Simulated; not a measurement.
Program: an electronic-structure code.

The input (input.yaml):

```yaml
crystal:
  periodic: [false, false, false]
  atoms:
    - { symbol: W, position_ang: [-0.070243, -0.020139, 0.033218] }
    - { symbol: O, position_ang: [-0.195921, -0.11158, 1.88965] }
    - { symbol: H, position_ang: [-1.018346, -0.162131, 2.395638] }
    - { symbol: Cl, position_ang: [2.271711, 0.020022, 0.337035] }
    - { symbol: H, position_ang: [0.540245, 1.48926, -0.338766] }
    - { symbol: F, position_ang: [-1.95533, -0.008713, 0.221496] }
    - { symbol: H, position_ang: [0.600611, -1.483799, -0.40979] }
    - { symbol: F, position_ang: [-0.542227, -0.004319, -1.761381] }
basis:
  gaussian: { orbitals: def2-SVP }
hamiltonian:
  xc: pbe0
  dispersion: d4
md:
  timestep: 0.5
  n_steps: 25
  ensemble: nvt_langevin
  initial_velocities: maxwell_boltzmann
  seed: 769903
```

Command:

```bash
$ dft run input.yaml --threads 4 --pin off --max-ram 5120MiB --backend cpu --events-out ev --progress --plain --runs-dir out
```

Q: What does the program answer?

A: The program refused the input.

```
Error: invalid value for `md.temperature`: is required — the nvt_* ensembles, npt_langevin and the maxwell_boltzmann velocity draw need a target temperature in K
```

The PBE0-D4/def2-SVP dynamics run behind this (8 atoms in its input) lasted 0.02 s of wall time on 4 threads of Arm Neoverse V2. The host was shared, and the program was a development build.
